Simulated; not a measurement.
Excited configurations of the nobelium ion No15+: one electron is placed in a higher orbital outside [Hg] 5f6. The ground configuration is [Hg] 5f7. Calculated with a radial shooting solver on a logarithmic mesh with Libxc functionals: non-relativistic Kohn-Sham, TPSS, spin-polarised, spherical densities, point nucleus; open shells are filled with parallel spins first (spin-orbit coupling, left out, can overturn this in heavy ions); meta-GGA in the generalised Kohn-Sham scheme; relativity is left out, which matters for an element this heavy. Excitation = E - E(ground); binding = E(ion) - E, where the ion is the core of charge +16; n* = 16/sqrt(2 binding) in atomic units, and the quantum defect is n - n*.

outer orbital  excitation (eV)  binding (eV)     n*  quantum defect  eigenvalue (eV)  <r> (bohr)
6p                      40.764        264.40  3.629           2.371          -255.85       1.246
6d                      85.113        220.06  3.978           2.022          -212.36       1.375
6f                      137.95        167.22  4.564           1.436          -160.82       1.629
7s                      134.67        170.50  4.520           2.480          -165.99       1.966
7p                      146.59        158.58  4.687           2.313          -154.33       2.060
7d                      167.51        137.66  5.030           1.970          -133.76       2.261
7f                      193.52        111.64  5.586           1.414          -108.19       2.616

The Delta-SCF ionisation energy is 305.17 eV (NIST Atomic Spectra Database: 312 eV, theoretical). Self-interaction in the functional shifts the binding energies and quantum defects, so they are the method's values and not measured ones. Relativity is left out here, which matters for elements this heavy. Open shells are spherical and high-spin; term and fine-structure splittings are not resolved.

Time and hardware: 9 timed runs behind this took 0.23 to 0.25 s of wall time each (median 0.24 s), on one thread (processor not recorded).
